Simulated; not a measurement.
`C[BH][Al]([OH])[F]` + `CC(N)S` → `[OH][Al]([F])[SH]` + `CBC(C)N`  (formal exchange of groups at the Al–B bond)

Program: an electronic-structure code. Geometries: PBE0-D4/def2-TZVP. ΔE: electronic, gas phase. CCSD(T)/CBS is the MP2 limit (def2-TZVPP, def2-QZVPP) plus CCSD(T) − MP2 in def2-TZVPP, frozen cores. DFT in def2-TZVPP. B3LYP here is the variant with VWN-RPA as its local correlation; programs differ in this. Each species was taken in one conformer, which may not be the lowest.

CCSD(T)/CBS gives -178.4 kJ/mol.

Task: Another level gave -174.1 kJ/mol. Which?
A. B3LYP/def2-TZVPP
B. PBE/def2-TZVPP
C. r2SCAN/def2-TZVPP
D. SCS-MP2/def2-TZVPP

Result: A. B3LYP -174.1, SCS-MP2/def2-TZVPP -180.0, r2SCAN -184.3, PBE -167.3 kJ/mol.

Largest T1 diagnostic among the species: 0.012.

From PBE to PBE0 (25 % exact exchange), in def2-TZVPP and without D4, ΔE moves by −7.5 kJ/mol.

CCSD(T)/CBS has its own doubt, a few kJ/mol and more with outer-core shells, so smaller differences from it don't rank the levels.

Wall times of runs on species here (6 to 15 atoms): PBE0-D4/def2-TZVPP single point (4 runs), 2.3 to 4 s each; CCSD(T)/def2-TZVPP single point (4 runs), 31 s to 15 min each. They ran on 2 to 4 threads of Arm Neoverse V1 (where recorded). Some hosts were shared with other jobs. The program was a development build.
